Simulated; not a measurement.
Consider the formal exchange of groups at a Ge–Al bond: `[CH3][AlH][GeH2][NH2]` + `C[SiH3]` → `[NH2][GeH2][CH2][SiH3]` + `[CH3][AlH2]`.

Calculated with an electronic-structure code (gas phase, PBE0-D4/def2-TZVP geometries, no zero-point term in ΔE). CCSD(T)/CBS adds triple-zeta CCSD(T) − MP2 to the extrapolated MP2 energy (def2 sets, frozen cores). This one scheme is used for every species. DFT in def2-TZVPP. B3LYP here is the variant with VWN-RPA as its local correlation; programs differ in this. For Ge outer-core shells are correlated without core-valence functions, which leaves a few kJ/mol of doubt a bond. Scalar relativity is left out up to krypton. One conformer a species, not always the lowest.

| level | ΔE (kJ/mol) | difference from CCSD(T)/CBS |
| --- | --- | --- |
| PBE-D4 | 36.7 | 16.0 |
| r2SCAN-D4 | 30.4 | 9.7 |
| PBE0-D4 | 31.2 | 10.5 |
| B3LYP-D4 | 27.5 | 6.8 |
| ωB97X-V | 20.7 | 0.0 |
| ωB97M-V | 20.0 | -0.7 |
| B2PLYP | 26.5 | 5.8 |
| PBE | 41.4 | 20.7 |
| r2SCAN | 31.5 | 10.8 |
| PBE0 | 35.1 | 14.4 |
| B3LYP | 35.0 | 14.3 |
| HF/def2-TZVPP | 19.8 | -0.9 |
| MP2/def2-TZVPP | 13.0 | -7.7 |
| SCS-MP2/def2-TZVPP | 14.2 | -6.5 |
| CCSD/def2-TZVPP | 19.6 | -1.1 |
| CCSD(T)/def2-TZVPP | 19.5 | -1.2 |
| HF/def2-QZVPP | 19.9 | -0.8 |
| MP2/def2-QZVPP | 13.8 | -6.9 |
| SCS-MP2/def2-QZVPP | 14.7 | -6.0 |
| HF/CBS(def2) | 20.0 | -0.7 |
| MP2/CBS(def2) | 14.2 | -6.5 |
| CCSD/CBS(def2) | 20.9 | 0.2 |
| CCSD(T)/CBS | 20.7 | 0 |

Largest T1 diagnostic among the species: 0.011.

The D4 term adds −7.6 kJ/mol with B3LYP and −3.9 kJ/mol with PBE0; it sums over pairs of atoms, weighted by their polarisabilities, and B3LYP, whose exchange is more repulsive, gets the larger term. From PBE to PBE0 (25 % exact exchange), in def2-TZVPP and without D4, ΔE moves by −6.3 kJ/mol.

CCSD(T)/CBS has its own doubt, a few kJ/mol and more with outer-core shells, so smaller differences from it don't rank the levels.

Wall times of runs on species here (7 to 13 atoms): PBE-D4/def2-TZVPP single point (4 runs), 0.75 to 3.3 s each on 2 to 4 threads; B97M-V/def2-TZVPP single point (3 runs), 2.5 to 12 s each on 2 to 4 threads; PBE0-D4/def2-TZVP relaxation (4 runs), 2.9 s to 2.4 min each on 2 to 4 threads; CCSD(T)/def2-QZVPP single point, 6.2 min on 2 threads. They ran on Arm Neoverse V1 or Arm Neoverse V2 (where recorded). Some hosts were shared, so the times are rough. The program was a development build.
